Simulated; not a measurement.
Consider the formal exchange of groups at a B–N bond: `NBNC=O` + `C1N[SiH2]1` → `NBC1N[SiH2]1` + `NC=O`.

Program: an electronic-structure code. Geometries: PBE0-D4/def2-TZVP. ΔE: electronic, gas phase. CBS: MP2 limit from def2 TZ/QZ plus the TZ coupled-cluster correction, frozen cores. This one scheme is used for every species. Functionals use def2-TZVPP. B3LYP here is the variant with VWN-RPA as its local correlation; programs differ in this. One conformer a species, not always the lowest.

| level | ΔE (kcal/mol) | difference from CCSD(T)/CBS |
| --- | --- | --- |
| PBE-D4 | 13.0 | -1.6 |
| r2SCAN-D4 | 14.1 | -0.5 |
| PBE0-D4 | 13.8 | -0.8 |
| B3LYP-D4 | 14.7 | 0.1 |
| PBE | 13.4 | -1.2 |
| r2SCAN | 14.2 | -0.4 |
| B3LYP | 15.3 | 0.7 |
| HF/def2-TZVPP | 17.8 | 3.2 |
| SCS-MP2/def2-QZVPP | 15.1 | 0.5 |
| MP2/CBS(def2) | 14.1 | -0.5 |
| CCSD(T)/CBS | 14.6 | 0 |

Largest T1 diagnostic among the species: 0.016.

In def2-TZVPP, CCSD(T) changes the Hartree–Fock value by −2.8 kcal/mol (the triples alone add −0.5 kcal/mol) and MP2 changes it by −3.2 kcal/mol. From PBE to PBE0 (25 % exact exchange), in def2-TZVPP and without D4, ΔE moves by +0.8 kcal/mol.

CCSD(T)/CBS has its own doubt, a few kJ/mol and more with outer-core shells, so smaller differences from it don't rank the levels.

Wall-clock times of runs on species here (6 to 12 atoms): PBE-D4/def2-TZVPP single point (4 runs), 0.35 to 5.5 s each; CCSD(T)/def2-TZVPP single point (4 runs), 1.8 s to 4.7 min each. They ran on 2 to 4 threads of various AMD EPYC and Arm Neoverse processors. The hosts were shared with other jobs. The program was a development build.
